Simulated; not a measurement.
Reactions of BH₉Si₃, SMILES `B[SiH]([SiH3])[SiH3]`.

Program: an electronic-structure code. Geometries: PBE0-D4/def2-TZVP. ΔE: electronic, gas phase. CCSD(T)/CBS adds triple-zeta CCSD(T) − MP2 to the extrapolated MP2 energy (def2 sets, frozen cores). This one scheme is used for every species. Double bonds are as drawn, so ΔE can hold a change between cis and trans. DFT in def2-TZVPP. B3LYP here is the variant with VWN-RPA as its local correlation; programs differ in this. For Ge outer-core shells are correlated without core-valence functions, which leaves a few kJ/mol of doubt a bond. Scalar relativity is left out up to krypton. One conformer a species, not always the lowest.

```json
{"reaction": "`B[SiH]([SiH3])[SiH3]` + `CB(C)Cl` → `CB([SiH3])Cl` + `B[SiH](C)[SiH3]`", "ωB97X-V (eV)": "0.53", "r2SCAN-D4 (eV)": "0.56", "B3LYP-D4 (eV)": "0.52", "HF/CBS(def2) (eV)": "0.52"}
{"reaction": "`B[SiH]([SiH3])[SiH3]` + CH₄ → `B[SiH](C)[SiH3]` + SiH₄", "ωB97X-V (eV)": "0.26", "r2SCAN-D4 (eV)": "0.32", "B3LYP-D4 (eV)": "0.28", "HF/CBS(def2) (eV)": "0.15"}
{"reaction": "`B[SiH]([SiH3])[SiH3]` + `[OH][GeH2][CH2]Cl` → `[OH][GeH2][CH2][SiH3]` + `B[SiH]([SiH3])Cl`", "ωB97X-V (eV)": "-1.55", "r2SCAN-D4 (eV)": "-1.53", "B3LYP-D4 (eV)": "-1.53", "HF/CBS(def2) (eV)": "-1.75"}
{"reaction": "`B[SiH]([SiH3])[SiH3]` + `CCNC(C)(C)C` → `BN(CC)C(C)(C)C` + `[SiH3][SiH2][SiH3]`", "ωB97X-V (eV)": "-1.64", "r2SCAN-D4 (eV)": "-1.62", "B3LYP-D4 (eV)": "-1.67", "HF/CBS(def2) (eV)": "-1.54"}
{"reaction": "`B[SiH]([SiH3])[SiH3]` + `CO/C=C/O` → `B[SiH](O)[SiH3]` + `CO/C=C/[SiH3]`", "ωB97X-V (eV)": "-1.63", "r2SCAN-D4 (eV)": "-1.61", "B3LYP-D4 (eV)": "-1.64", "HF/CBS(def2) (eV)": "-1.90"}
```

Task: Give the CCSD(T)/CBS values in the same order. (Best estimate.)

Result: Computed: 0.52, 0.27, -1.58, -1.68, -1.71 eV.

Largest T1 diagnostic: 0.015, for `B[SiH]([SiH3])[SiH3]`.

Wall-clock times of runs on species here (5 to 24 atoms): PBE0-D4/def2-TZVPP single point (15 runs), 0.25 to 6.5 s each on 2 to 4 threads, plus one NVIDIA H100 GPU for 2 of the runs; PBE0-D4/def2-TZVP vibrational analysis (11 runs), 1.7 s to 7.9 min each on 2 to 4 threads. They ran on various AMD EPYC, Arm Neoverse and Intel Xeon processors (where recorded). Some hosts and some GPUs were shared, so the times are rough. The program was a development build.
